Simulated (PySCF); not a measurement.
Work out the structure from these simulated measurements.

Elements present: C, H and Si. Monoisotopic mass: 100.0708 u.

| Item | Value |
| --- | --- |
| Polarisability | 91.4 au [CAM-B3LYP/def2-SVPD] |
| Rotational structure | rotational constants A, B, C: 5.139, 1.405, 1.278 GHz [PBE0-D3(BJ)/def2-SVP] |
| UV, strongest line | among the 10 lowest singlet transitions: S2 at 6.39 eV (194 nm, f = 0.342) [TDDFT CAM-B3LYP/def2-SVPD] |
| Triplet | lowest triplet excitation (Tamm–Dancoff): 3.93 eV [TDA CAM-B3LYP/def2-SVPD] |
| 1H NMR | chemical shifts (computed TMS as zero) by class: 5.41 (1 H), 3.71 (3 H), 1.73 (2 H), 1.64 (3 H), 1.60 (3 H) ppm [GIAO KT3/pcSseg-1] |
| 13C NMR | chemical shifts (computed TMS as zero) by class: 131.7 (1 C), 116.5 (1 C), 24.5 (1 C), 18.8 (1 C), 15.9 (1 C) ppm [GIAO KT3/pcSseg-1] |

Gas-phase values; electronic properties from PySCF, density fitting. Levels stand in brackets. Geometry: PBE0-D3(BJ)/def2-SVP, one conformer, isolated molecule. NMR values are class means; diastereotopic atoms form classes of their own.

Question: Which formula fits the mass and the elements?

Answer: C5H12Si (calculated 100.0708). No other formula that holds each of these elements comes within 0.0003 u with a fitting electron parity and a possible valence count.

Question: What is the compound? Reason from the data.

Answer: Numbering: `[CH3:1]/[CH:2]=[C:3](\[CH3:4])[CH2:5][SiH3:6]`. Its formula, C5H12Si, gives 1 degree of unsaturation: 0 rings and 1 π bond in the structure found. 5 carbons fall into 5 classes; from least to most shielded: fully substituted alkene carbon [C3] (131.7 ppm), alkene CH carbon [C2] (116.5 ppm), sp3 carbon bound to silicon [C5] (24.5 ppm), allylic carbon [C4] (18.8 ppm), allylic carbon [C1] (15.9 ppm). Hydrogen classes from least to most shielded: 1 H on an alkene CH carbon, C2 (5.41 ppm), 3 H on an SiH3 silicon, Si6 (3.71 ppm), 2 H on an sp3 carbon bound to silicon, C5 (1.73 ppm), 3 H on an allylic carbon, C4 (1.64 ppm), 3 H on an allylic carbon, C1 (1.60 ppm). The optimised geometry has point group C1 and is an asymmetric top. Structure: `C/C=C(\C)C[SiH3]`. Computed isomers that give other values at the same levels: `C=C[SiH2]CCC` (rotational constant A: 9.525 GHz; this holds for the one conformer computed); `C=CCCC[SiH3]` (13C chemical shifts (computed TMS as zero) by class: 135.9 (1 C), 110.7 (1 C), 44.7 (1 C), 32.1 (1 C), 12.2 (1 C) ppm); `C=C[Si](C)(C)C` (static isotropic polarisability: 87.9 au). The assignments are read from this structure; whether some other isomer fits the data as well wasn't checked.

Conformer computed: `[CH3:1]/[CH:2]=[C:3](\[CH3:4])[CH2:5][SiH3:6]`: C2–C3–C5–Si6 -100°.

Wall-clock times with 18 atoms in the input: KT3/pcSseg-1 NMR shielding (2 runs), 27 to 72 s each; PBE0-D3(BJ)/def2-SVP geometry optimisation (2 runs), 34 s to 2.5 min each; TDDFT CAM-B3LYP/def2-SVPD (2 runs), 1.9 to 3.4 min each. They ran on one thread of Intel Xeon Platinum 8488C or Intel Xeon at 2.5 GHz (where recorded). The times give a sense of scale, and aren't a controlled comparison. Some hosts were shared with other jobs, which can slow a run.
